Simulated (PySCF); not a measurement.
Screening by computed properties: pick the candidate that meets the target.

All species are isolated and taken at one optimised geometry (atoms past krypton carry core potentials, spin–orbit coupling is left out). Electronic properties by PySCF.

The conformers computed, where there is a choice (atom-mapped SMILES and torsion angles):
- `[CH3:1][CH2:2][GeH2:3][CH2:4][SiH3:5]`: C1–C2–Ge3–C4 -56°, C2–Ge3–C4–Si5 -58°
- `[NH2:1][c:2]1[cH:3][cH:4][cH:5][n:6][cH:7]1`: H–N1–C2–C3 -162°, H–N1–C2–C3 -22°
- `[CH2:1]=[CH:2][AlH2-:3][NH3+:4]`: C1–C2–Al3–N4 -98°
- `[CH3:1][CH2:2][Ge@H:3]([CH3:4])[SiH3:5]`: C1–C2–Ge3–C4 63°
- `[CH3:1][GeH2:2][C@H:3]([CH3:4])[SiH3:5]`: C1–Ge2–C3–C4 62°
- `[CH3:1][P+:2]1([n:3]2[cH:4][cH:5][cH:6][cH:7]2)[CH:8]=[CH:9]1`: C1–P2–N3–C4 7°

Question: Wanted: lowest singlet excitation below 5.5 eV (TDDFT CAM-B3LYP/def2-SVPD) and dipole moment above 1.2 D (CAM-B3LYP/def2-SVPD), at PBE0-D3(BJ)/def2-SVP geometries. Which candidate meets both?
A. `C[CH2][Ge@H]([CH3])[SiH3]`
B. `C=[CH][AlH2-][NH3+]`
C. `C[CH2][GeH2][CH2][SiH3]`
D. `c1(cc[nH]n1)F`
E. `C[Si](C)(C)[GeH3]`
F. `Nc1cccnc1`
G. `[MgH2]`

Answer: F. Computed values:
| species | lowest singlet excitation | dipole moment |
| --- | --- | --- |
| Nc1cccnc1 | 4.78 eV | 3.35 D |
| [MgH2] | 5.35 eV | 0.00 D |
| C=[CH][AlH2-][NH3+] | 5.69 eV | 5.24 D |
| c1(cc[nH]n1)F | 6.77 eV | 3.86 D |
| C[Si](C)(C)[GeH3] | 6.95 eV | 1.42 D |
| C[CH2][Ge@H]([CH3])[SiH3] | 7.08 eV | 0.95 D |
| C[CH2][GeH2][CH2][SiH3] | 7.62 eV | 0.69 D |

Question: Wanted: lowest triplet excitation (Tamm–Dancoff) below 4 eV (TDA CAM-B3LYP/def2-SVPD) and HOMO–LUMO gap below 7 eV (CAM-B3LYP/def2-SVPD), at PBE0-D3(BJ)/def2-SVP geometries. Which candidate meets both?
A. `C[CH2][GeH2][CH2][SiH3]`
B. `C[CH2][Ge@H]([CH3])[SiH3]`
C. `NC1=CC=CN=C1`
D. `[PH3]->[Pd+]1234([I])<-[cH]5[cH]->1[cH]->2[cH-]->3[cH]->45`
E. `Fc1cc[nH]n1`
F. `[C@H](C)([GeH2][CH3])[SiH3]`
G. `C=[CH][AlH2-][NH3+]`

Answer: D. Computed values:
| species | lowest triplet excitation (Tamm–Dancoff) | HOMO–LUMO gap |
| --- | --- | --- |
| [PH3]->[Pd+]1234([I])<-[cH]5[cH]->1[cH]->2[cH-]->3[cH]->45 | 1.32 eV | 5.40 eV |
| NC1=CC=CN=C1 | 3.70 eV | 7.90 eV |
| C=[CH][AlH2-][NH3+] | 4.18 eV | 8.75 eV |
| Fc1cc[nH]n1 | 4.73 eV | 10.08 eV |
| C[CH2][Ge@H]([CH3])[SiH3] | 6.40 eV | 9.92 eV |
| [C@H](C)([GeH2][CH3])[SiH3] | 7.15 eV | 10.29 eV |
| C[CH2][GeH2][CH2][SiH3] | 7.38 eV | 10.48 eV |

Question: Wanted: vertical ionisation energy between 8 eV and 9.7 eV (ΔSCF CAM-B3LYP/def2-SVPD) and static isotropic polarisability below 70 au (CAM-B3LYP/def2-SVPD), at PBE0-D3(BJ)/def2-SVP geometries. Which candidate meets both?
A. `C[P+]1(n2cccc2)C=C1`
B. `[PH3]->[Pd+]1234([I])<-[cH]5[cH]->1[cH]->2[cH-]->3[cH]->45`
C. `Fc1cc[nH]n1`
D. `Nc1cccnc1`
E. `C[CH2][GeH2][CH2][SiH3]`
F. `C=[CH][AlH2-][NH3+]`

Answer: F. Computed values:
```
                                                   species  vertical ionisation energy  static isotropic polarisability
[PH3]->[Pd+]1234([I])<-[cH]5[cH]->1[cH]->2[cH-]->3[cH]->45                     7.42 eV                         157.7 au
                                                 Nc1cccnc1                     8.24 eV                          73.4 au
                                       C=[CH][AlH2-][NH3+]                     9.37 eV                          67.2 au
                                               Fc1cc[nH]n1                     9.98 eV                          46.7 au
                                   C[CH2][GeH2][CH2][SiH3]                    10.15 eV                          96.2 au
                                       C[P+]1(n2cccc2)C=C1                    12.48 eV                          98.9 au
```

Question: Wanted: HOMO energy between -9.4 eV and -8.7 eV (CAM-B3LYP/def2-SVPD) and smallest rotational constant below 1.37 GHz (PBE0-D3(BJ)/def2-SVP), at PBE0-D3(BJ)/def2-SVP geometries. Which candidate meets both?
A. `Nc1cccnc1`
B. `[GeH2]([CH2][SiH3])[CH2]C`
C. `[CH3][GeH2][C@H](C)[SiH3]`
D. `C[P+]1(n2cccc2)C=C1`
E. `C=[CH][AlH2-][NH3+]`
F. `C[CH2][Ge@H]([CH3])[SiH3]`

Answer: C. Computed values:
```
                  species  HOMO energy  smallest rotational constant
      C[P+]1(n2cccc2)C=C1    -11.81 eV                     0.857 GHz
[GeH2]([CH2][SiH3])[CH2]C     -9.46 eV                     1.159 GHz
[CH3][GeH2][C@H](C)[SiH3]     -9.25 eV                     1.337 GHz
C[CH2][Ge@H]([CH3])[SiH3]     -8.87 eV                     1.409 GHz
      C=[CH][AlH2-][NH3+]     -8.55 eV                     2.645 GHz
                Nc1cccnc1     -7.47 eV                     1.834 GHz
```

Wall time of the runs: PBE0-D3(BJ)/def2-SVP geometry optimisation (6 runs, 12 to 18 atoms), 30 s to 2 min each; TDDFT CAM-B3LYP/def2-SVPD (10 runs, 3 to 18 atoms), 2.7 s to 18 min each. They ran on one thread of various Arm Neoverse and Intel Xeon processors (where recorded). The times give a sense of scale, and aren't a controlled comparison. Some hosts were shared with other jobs.
